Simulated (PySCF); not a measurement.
# Electron correlation in La²⁺ (lanthanum, charge +2)

[Xe] 5d1, 2D determinant. Computed with PySCF 2.14 in cc-pVTZ-X2C (10s9p7d5f3g1h, 145 functions), with the spin-free X2C one-electron Hamiltonian (Gaussian nucleus). Frozen: [Ar] 3d10; 27 electrons correlated.

```tsv
level	correlation energy (mhartree)
CCSD	-830.88
(T)	-19.19
CCSD(T)	-850.07
```

Diagnostics: T1 = 0.0047, D1 = 0.0182, largest double amplitude 0.022.

Spin-orbit coupling, absent here, splits the open shell strongly.

Cost of the coupled-cluster step: 360 s of wall time on 2 threads of Intel(R) Xeon(R) 6975P-C (shared host), for 27 correlated electrons.

This basis was not built for core-valence correlation, so the inner-shell part is incomplete.
